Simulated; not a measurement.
`C[SiH2][SnH2][F]` + `OC(F)(F)F` → `C[SiH2]OC(F)(F)F` + `[F][SnH3]`  (cleavage of the Si–Sn bond)

Program: an electronic-structure code. Geometries: PBE0-D4/def2-TZVP. ΔE: electronic, gas phase. CCSD(T)/CBS is the MP2 limit (def2-TZVPP, def2-QZVPP) plus CCSD(T) − MP2 in def2-TZVPP, frozen cores. Functionals use def2-TZVPP. Elements past krypton have def2 core potentials. For Sn outer-core shells are correlated without core-valence functions, which leaves a few kJ/mol of doubt a bond. One conformer a species, not always the lowest.

**Question.** Is it downhill or uphill in electronic energy at CCSD(T)/CBS, and by how much? (Estimate.)

**Answer.** The program gave: Downhill: ΔE = -63.4 kJ/mol.

**Question.** What do these levels give: PBE0-D4, PBE0, HF/def2-TZVPP, MP2/def2-TZVPP, SCS-MP2/def2-TZVPP, CCSD/def2-TZVPP, CCSD(T)/def2-TZVPP, HF/def2-QZVPP, MP2/def2-QZVPP, SCS-MP2/def2-QZVPP, MP2/CBS(def2), CCSD/CBS(def2)? (An estimate is asked.)

**Answer.** Computed: PBE0-D4 -52.0, PBE0 -52.0, HF/def2-TZVPP -87.0, MP2/def2-TZVPP -69.0, SCS-MP2/def2-TZVPP -73.9, CCSD/def2-TZVPP -70.7, CCSD(T)/def2-TZVPP -68.5, HF/def2-QZVPP -88.9, MP2/def2-QZVPP -66.7, SCS-MP2/def2-QZVPP -71.8, MP2/CBS(def2) -63.9, CCSD/CBS(def2) -65.7 kJ/mol.

Largest T1 diagnostic among the species: 0.014.

In def2-TZVPP, CCSD(T) changes the Hartree–Fock value by +18.5 kJ/mol (the triples alone add +2.3 kJ/mol) and MP2 changes it by +18.1 kJ/mol. From PBE to PBE0 (25 % exact exchange), in def2-TZVPP and without D4, ΔE moves by −6.3 kJ/mol.

Wall-clock times of runs on species here (5 to 12 atoms): PBE0-D4/def2-TZVPP single point (4 runs), 0.85 to 9.5 s each on 2 to 4 threads, plus one NVIDIA H100 GPU for one of the runs; PBE0-D4/def2-TZVP vibrational analysis (2 runs), 22 to 60 s each on 2 threads. The processor was AMD EPYC 9R45 (where recorded). Some hosts and some GPUs were shared, so the times are rough. The program was a development build.
